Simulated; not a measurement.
Reactions of GeH7NSi, SMILES `[SiH3][NH][GeH3]`.

Program: an electronic-structure code. Geometries: PBE0-D4/def2-TZVP. ΔE: electronic, gas phase. CBS: MP2 limit from def2 TZ/QZ plus the TZ coupled-cluster correction, frozen cores. This one scheme is used for every species. No spin–orbit coupling; open shells (•) take unrestricted orbitals. Elements past krypton have def2 core potentials. For Cd, Ge, Sb outer-core shells are correlated without core-valence functions, which leaves a few kJ/mol of doubt a bond. Scalar relativity is left out up to krypton. One conformer a species, not always the lowest.

```tsv
reaction	CCSD(T)/CBS(def2) (kcal/mol)
`[SiH3][NH][GeH3]` + `F[SiH](Cl)[GeH2][Cl]` → `Cl[SiH2][NH][GeH3]` + `F[SiH](Cl)[GeH3]`	-12.8
`[SiH3][NH][GeH3]` + `OB[SiH](F)[AlH2]` → `F[SiH]([AlH2])[GeH3]` + `OBN[SiH3]`	?
`[SiH3][NH][GeH3]` + `O[SiH2]S` → `O[SiH2][S][GeH3]` + `N[SiH3]`	?
`[SiH3][NH][GeH3]` + `[CH3][SbH][OH]` → `[OH][SbH][CH2][SiH3]` + `[NH2][GeH3]`	11.7
`[SiH3][NH][GeH3]` + `CN[SiH2]O` → `C[N]([GeH3])[SiH2]O` + `N[SiH3]`	-0.2
`[SiH3][NH][GeH3]` + `[NH2][Cd][OH]` → `[NH2][Cd][O][SiH3]` + `[NH2][GeH3]`	-12.6
`[SiH3][NH][GeH3]` + `CO[SiH2]N` → `CO[SiH2][NH][GeH3]` + `N[SiH3]`	?
`[SiH3][NH][GeH3]` + `[OH]`• → `[SiH3][N][GeH3]`• + H₂O	-9.1
`[SiH3][NH][GeH3]` + `CCOC=O` → `C[SiH2][NH][GeH3]` + `COC=O`	-8.4
`[SiH3][NH][GeH3]` + `[CH3]`• → `[SiH3][N][GeH3]`• + CH₄	4.6
```

**Question.** Fill in the missing values. (An estimate is asked.)

**Answer.** The calculation gave: `[SiH3][NH][GeH3]` + `OB[SiH](F)[AlH2]` → `F[SiH]([AlH2])[GeH3]` + `OBN[SiH3]`: -35.9 kcal/mol; `[SiH3][NH][GeH3]` + `O[SiH2]S` → `O[SiH2][S][GeH3]` + `N[SiH3]`: -9.2 kcal/mol; `[SiH3][NH][GeH3]` + `CO[SiH2]N` → `CO[SiH2][NH][GeH3]` + `N[SiH3]`: +0.5 kcal/mol.

Largest T1 diagnostic: 0.016, for `[NH2][Cd][OH]`.

Wall times of runs on species here (2 to 14 atoms): PBE0-D4/def2-TZVP relaxation (27 runs), 0.8 s to 2.6 min each on 2 to 4 threads, plus one NVIDIA H100 GPU for 3 of the runs; PBE0-D4/def2-TZVP vibrational analysis (22 runs), 0.8 s to 4.3 min each on 2 to 4 threads. They ran on various AMD EPYC, Arm Neoverse and Intel Xeon processors (where recorded). Some hosts and some GPUs were shared, and the program was a development build.
